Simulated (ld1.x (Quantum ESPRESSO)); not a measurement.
## LDA (PZ) PAW dataset for Pm, scalar-relativistic all-electron reference.

```
Element                 : promethium
Generator               : ld1.x (Quantum ESPRESSO) 7.5
Type                    : PAW
Functional              : LDA (PZ)
Relativity              : scalar-relativistic
Frozen core             : [Kr] 4d10 5s2
Valence charge          : 13
Reference configuration : 4f5 5p6 5d0 6s2 6p0
Partial waves           : 6s (bound): rcut 3.70, rcutus 4.35 bohr; 6s channel at 0.2 Ry: rcut 3.70, rcutus 4.35 bohr; 5p (bound): rcut 2.50, rcutus 2.80 bohr; 6p (bound, empty): rcut 2.50, rcutus 2.80 bohr; 5d (bound, empty): rcut 2.15, rcutus 2.60 bohr; 5d channel at 0.35 Ry: rcut 2.15, rcutus 2.60 bohr; 4f (bound): rcut 0.75, rcutus 0.90 bohr; 4f channel at 4 Ry: rcut 0.75, rcutus 0.90 bohr
Local potential         : all-electron potential smoothed inside 2.30 bohr (lloc = -1)
Core correction         : Bessel-smoothed model core, default radius (core density twice the valence density)
Augmentation charge     : PSQ, inside the norm-conserving radii
```

(1) Does this generation succeed?

Results:

(1) No. ld1.x (Quantum ESPRESSO) 7.5 stopped with "find_q: problem finding q": no Bessel wave vectors were found for the pseudised augmentation function at its matching radius.

Timing: the run behind this lasted 0.19 s of wall time on one thread (processor not recorded).
